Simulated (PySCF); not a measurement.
Electron correlation in Rn⁶⁸⁺ (radon, charge +68)

[Ar], closed-shell 1S. All numbers are calculated (PySCF 2.14, the non-relativistic Hamiltonian (point nucleus), in an uncontracted even-tempered set (16 s from 21 bohr⁻², ratio 2.5; 10 p from 28 bohr⁻², ratio 2.5; 4 d from 110 bohr⁻², ratio 2.7; 4 f from 170 bohr⁻², ratio 2.7)). Frozen: 1s2; 16 electrons correlated; the 17 highest virtual orbitals of each spin left out.

```csv
level,correlation energy (mhartree)
CCSD,-652.31
(T),-0.67
CCSD(T),-652.98
```

Diagnostics: T1 = 0.00013, D1 = 0.0003, largest double amplitude 0.011.

A non-relativistic calculation at this Z misses sizeable relativistic shifts.

Cost of the coupled-cluster step: roughly 5 core-seconds, for 16 correlated electrons.

At this charge a non-relativistic calculation is a model, useful for the Z dependence of the correlation energy.
